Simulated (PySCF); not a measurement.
Job file and geometry (Å, from GFN2-xTB) of an NMR shielding run on `C(C=C)(=C)B(Cl)Cl`, C₄H₅BCl₂, PySCF 2.14.0, density-fitted response routines, GIAO PBE0/pcSseg-1 NMR shielding, non-relativistic, gas phase; density fitting, a coarse starting grid and PySCF grid level 2 are the driver's defaults:

```
$ OMP_NUM_THREADS=1 python probes_run.py task.json out

{"job": {"kind": "nmr", "xc": "PBE0", "basis": "pcSseg-1"}, "charge": 0, "multiplicity": 1}
C      1.928624    -0.350205    -0.356704
C      0.675171    -0.778351    -0.423690
C     -0.503922    -0.066155     0.078516
C     -1.619470    -0.778066     0.311375
B     -0.526976     1.489280     0.283700
Cl    -1.639093     2.195476     1.393516
Cl     0.456748     2.556049    -0.638400
H      2.194906     0.600122     0.071604
H      2.741984    -0.949912    -0.728205
H      0.470534    -1.757540    -0.838802
H     -1.661042    -1.839677     0.128027
H     -2.516267    -0.321706     0.693037
```

Q: Write the output of this run.

A: 
```
coarse grid: 11784 points
cycle   1  E = -1100.0629329366  dE =  9.201e-01  |g| = 3.585e-01  |ddm| = 3.227e+00
cycle   2  E = -1100.0633084245  dE = -3.755e-04  |g| = 3.755e-01  |ddm| = 6.837e-01
cycle   3  E = -1100.0994444135  dE = -3.614e-02  |g| = 4.464e-02  |ddm| = 3.495e-01
cycle   4  E = -1100.0998402986  dE = -3.959e-04  |g| = 2.482e-02  |ddm| = 7.193e-02
cycle   5  E = -1100.0999969407  dE = -1.566e-04  |g| = 8.449e-03  |ddm| = 3.010e-02
cycle   6  E = -1100.1000138988  dE = -1.696e-05  |g| = 1.971e-03  |ddm| = 8.278e-03
cycle   7  E = -1100.1000147673  dE = -8.685e-07  |g| = 7.565e-04  |ddm| = 2.078e-03
final grid: 106392 points
cycle   8  E = -1100.1375885360  dE = -3.583e-05  |g| = 6.720e-03  |ddm| = 2.653e-02
cycle   9  E = -1100.1375884759  dE =  6.005e-08  |g| = 6.309e-03  |ddm| = 1.167e-02
cycle  10  E = -1100.1375991861  dE = -1.071e-05  |g| = 1.007e-03  |ddm| = 6.525e-03
cycle  11  E = -1100.1375993812  dE = -1.951e-07  |g| = 3.721e-04  |ddm| = 1.233e-03
cycle  12  E = -1100.1375994170  dE = -3.582e-08  |g| = 6.580e-05  |ddm| = 3.307e-04
cycle  13  E = -1100.1375994179  dE = -9.277e-10  |g| = 2.184e-05  |ddm| = 7.186e-05
converged SCF energy = -1100.1375994179

GIAO shielding tensors (ppm)
atom      isotropic    diamagn.    paramagn.     s11        s22        s33       span
  0 C       57.654     255.001    -197.347    -51.494     59.357    165.099    216.593
  1 C       40.829     253.564    -212.735    -72.503     52.858    142.130    214.633
  2 C       31.344     258.227    -226.883    -74.254      9.903    158.382    232.637
  3 C       39.883     253.110    -213.227    -68.590     35.070    153.169    221.759
  4 B       45.100     190.252    -145.152     18.536     28.676     88.088     69.553
  5 Cl     691.512    1147.363    -455.851    411.389    754.518    908.629    497.240
  6 Cl     681.026    1147.814    -466.788    410.181    697.438    935.459    525.279
  7 H       25.806      31.980      -6.173     21.776     25.226     30.416      8.640
  8 H       25.924      29.189      -3.265     23.774     25.533     28.465      4.691
  9 H       24.990      31.922      -6.932     23.238     23.626     28.107      4.870
 10 H       25.425      31.059      -5.634     22.589     25.032     28.655      6.066
 11 H       25.196      30.562      -5.366     21.069     24.159     30.360      9.291
```

Size and cost of the density-fitted run: 158 basis functions, 34 s wall time on 1 thread of an Arm Neoverse V1, shared host; peak memory 0.72 GiB.
